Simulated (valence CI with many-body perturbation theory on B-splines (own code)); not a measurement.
The numbers below are computed, except where a source is named.
**Energy levels of Mc CII**

Level of theory: configuration interaction combined with many-body perturbation theory (CI+MBPT): four valence electrons over a frozen Dirac-Fock core [Ne], radial functions for each j: 11 s, 11 p, 10 d, 8 f, 5 g, 2 h, with the one-electron correlation potential Σ1, the two-electron term Σ2, the three-electron term Σ3, Breit, model QED; selected CI, second order for the rest, scaled by the run's own slope (own B-spline code, finite nucleus).

No measured spectrum was set against this ion. As an estimate, large intervals hold to a few tenths of a per cent, small ones and those within an open d or f shell to about a per cent. Among the levels kept, up to 1100 cm⁻¹ of a level comes from second order outside the variational space, and about a tenth of that is noise between levels of different J, which matters for small intervals. The start configuration was taken from a lighter ion of the sequence.

Levels 46 to 90 of 199, with energies above the lowest level, (3s^2 3p1/2^2) J=0. "Leading %" is the weight of the configuration and term that name the level; weights of strongly mixed levels are sums over their largest components and can fall short. In the jj column 3d3/2^4 stands for four electrons in 3d with j = 3/2.

```tsv
No.	Configuration	Term	J	E (eV)	Leading %	Second component	g	Leading jj
46	3s3p3d²	⁵G°	2	8044.2	28	22 % 3s3p3d² ³F°	0.739	3s 3p1/2 3d3/2^2 (65 %)
47	3s²3p3d	³D°	3	8050.5	68	29 % 3s²3p3d ¹F°	1.198	3s^2 3p3/2 3d5/2 (99 %)
48	3s²3p3d	¹P°	1	8071.9	60	28 % 3s²3p3d ³P°	1.060	3s^2 3p3/2 3d5/2 (99 %)
49	3p³3d	³P°	0	8079.0	46	16 % 3p³3d ⁵D°		3p1/2^2 3p3/2 3d3/2 (70 %)
50	3p³3d	³F°	3	8084.2	12	11 % 3s3p3d² ³G°	0.979	3s 3p1/2 3d3/2^2 (56 %)
51	3s3p3d²	⁵G°	2	8086.6	22	13 % 3p³3d ³D°	0.801	3p1/2^2 3p3/2 3d3/2 (50 %)
52	3p³3d	³D°	1	8092.0	29	23 % 3p³3d ³P°	1.003	3p1/2^2 3p3/2 3d3/2 (84 %)
53	3p³3d	³F°	3	8115.3	15	12 % 3p³3d ³G°	0.997	3p1/2^2 3p3/2 3d3/2 (55 %)
54	3s3p3d²	³P°	0	8170.4	39	29 % 3s3p3d² ⁵D°		3s 3p1/2 3d3/2^2 (71 %)
55	3s3p3d²	³D°	1	8170.7	33	19 % 3s3p3d² ⁵F°	0.804	3s 3p1/2 3d3/2^2 (99 %)
56	3s3p3d²	³D°	1	8184.4	25	14 % 3s3p3d² ³P°	1.023	3s 3p1/2 3d3/2^2 (86 %)
57	3s3p3d²	³D°	2	8192.0	25	12 % 3s3p3d² ⁵F°	1.089	3s 3p1/2 3d3/2^2 (85 %)
58	3s3p²3d	⁵D	4	8271.2	46	34 % 3s3p²3d ⁵F	1.352	3s 3p1/2 3p3/2 3d5/2 (99 %)
59	3s3p²3d	³P	2	8308.4	34	17 % 3s3p²3d ⁵P	1.338	3s 3p1/2 3p3/2 3d5/2 (97 %)
60	3s3p²3d	³G	5	8309.2	65	35 % 3s3p²3d ⁵F	1.230	3s 3p1/2 3p3/2 3d5/2 (100 %)
61	3s3p²3d	⁵P	3	8324.2	36	32 % 3s3p²3d ³F	1.312	3s 3p1/2 3p3/2 3d5/2 (99 %)
62	3s3p²3d	³D	3	8341.7	59	14 % 3s3p²3d ³F	1.239	3s 3p1/2 3p3/2 3d5/2 (97 %)
63	3s3p²3d	³P	1	8349.7	31	28 % 3s3p²3d ³D	1.162	3s 3p1/2 3p3/2 3d5/2 (100 %)
64	3s3p²3d	³F	4	8351.1	44	30 % 3s3p²3d ¹G	1.153	3s 3p1/2 3p3/2 3d5/2 (97 %)
65	3s3p²3d	¹D	2	8358.1	34	16 % 3s3p²3d ³P	1.076	3s 3p1/2 3p3/2 3d5/2 (98 %)
66	3s3p²3d	³D	3	8367.7	38	14 % 3s3p²3d ¹F	1.160	3s 3p1/2 3p3/2 3d5/2 (86 %)
67	3s3p²3d	³F	4	8369.6	55	21 % 3s3p²3d ³G	1.133	3s 3p1/2 3p3/2 3d5/2 (85 %)
68	3s3p²3d	³P	1	8375.3	27	17 % 3s3p²3d ¹P	1.065	3s 3p1/2 3p3/2 3d5/2 (86 %)
69	3s3p²3d	¹D	2	8397.0	15	14 % 3s3p²3d ³P	1.159	3s 3p1/2 3p3/2 3d5/2 (76 %)
70	3s3p²3d	¹F	3	8399.3	33	20 % 3s3p²3d ³F	1.099	3s 3p1/2 3p3/2 3d5/2 (84 %)
71	3s3p²3d	³D	1	8399.5	26	25 % 3s3p²3d ¹P	1.149	3s 3p1/2 3p3/2 3d5/2 (93 %)
72	3s3p²3d	³P	0	8402.0	55	41 % 3s3p²3d ¹S		3s 3p1/2 3p3/2 3d5/2 (98 %)
73	3s3p²3d	³D	2	8417.2	32	27 % 3s3p²3d ³P	1.145	3s 3p1/2 3p3/2 3d5/2 (99 %)
74	3p²3d²	³F	2	8466.2	41	20 % 3p²3d² ⁵G	0.755	3p1/2^2 3d3/2^2 (99 %)
75	3s²3d²	³F	3	8466.9	66	11 % 3s3p²3d ³F	1.051	3s^2 3d3/2 3d5/2 (66 %)
76	3s²3d²	¹G	4	8479.8	64	18 % 3s²3d² ³F	1.032	3s^2 3d3/2 3d5/2 (82 %)
77	3s²3d²	³P	2	8482.2	36	18 % 3s²3d² ¹D	1.138	3s^2 3d3/2 3d5/2 (72 %)
78	3s²3d²	³P	1	8491.4	79	8 % 3s3p²3d ³P	1.450	3s^2 3d3/2 3d5/2 (79 %)
79	3p²3d²	³P	0	8514.5	59	23 % 3p²3d² ⁵D		3p1/2^2 3d3/2^2 (99 %)
80	3s3p3d²	⁵G°	3	8688.3	30	20 % 3s3p3d² ⁵F°	1.081	3s 3p1/2 3d3/2 3d5/2 (94 %)
81	3p³3d	³F°	4	8692.1	31	14 % 3p³3d ⁵D°	1.165	3p1/2^2 3p3/2 3d5/2 (63 %)
82	3s3p3d²	⁵D°	2	8694.8	17	10 % 3s3p3d² ⁵P°	1.202	3s 3p1/2 3d3/2 3d5/2 (82 %)
83	3s3p3d²	⁵D°	1	8706.6	36	33 % 3s3p3d² ⁵P°	1.737	3s 3p1/2 3d3/2 3d5/2 (97 %)
84	3s3p3d²	⁵G°	4	8710.3	30	20 % 3s3p3d² ³G°	1.109	3s 3p1/2 3d3/2 3d5/2 (82 %)
85	3p³3d	³D°	2	8722.0	19	15 % 3p³3d ³P°	1.164	3p1/2^2 3p3/2 3d5/2 (67 %)
86	3p³3d	³D°	3	8740.2	22	10 % 3p³3d ¹F°	1.186	3p1/2^2 3p3/2 3d5/2 (64 %)
87	3s3p3d²	³G°	5	8740.9	32	31 % 3s3p3d² ³H°	1.075	3s 3p1/2 3d3/2 3d5/2 (100 %)
88	3s3p3d²	³G°	3	8742.8	42	17 % 3s3p3d² ³F°	0.980	3s 3p1/2 3d3/2 3d5/2 (100 %)
89	3s3p3d²	³H°	4	8748.8	45	22 % 3s3p3d² ¹G°	0.918	3s 3p1/2 3d3/2 3d5/2 (96 %)
90	3s3p3d²	³D°	2	8755.8	25	11 % 3s3p3d² ¹D°	1.010	3s 3p1/2 3d3/2 3d5/2 (99 %)
```

Where two levels of one J and parity lie close, their mixing, g and order are uncertain.

The run behind this took 3.9 min of wall time on one thread of Arm Neoverse N1. The host was shared with other jobs.
